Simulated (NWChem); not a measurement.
|  | SMILES | formula | geometry optimised at |
|---|---|---|---|
| A | [F][Ba][Br] | BaBrF | PBE0/def2-SVP |
| B | [GeH3][SeH] | GeH4Se | PBE0/def2-SVP |
| C | [F][Ca][Br] | CaBrF | PBE0/def2-SVP |
| D | Br[Se]F | SeBrF | PBE0/def2-SVP |

**Question.** Rank by lowest singlet excitation energy, lowest first, as NWChem gives it at PBE0/def2-SVPD, TDA; def2 core potentials past Kr.

**Answer.** D (2.70 eV), A (4.20 eV), C (4.49 eV), B (4.98 eV)
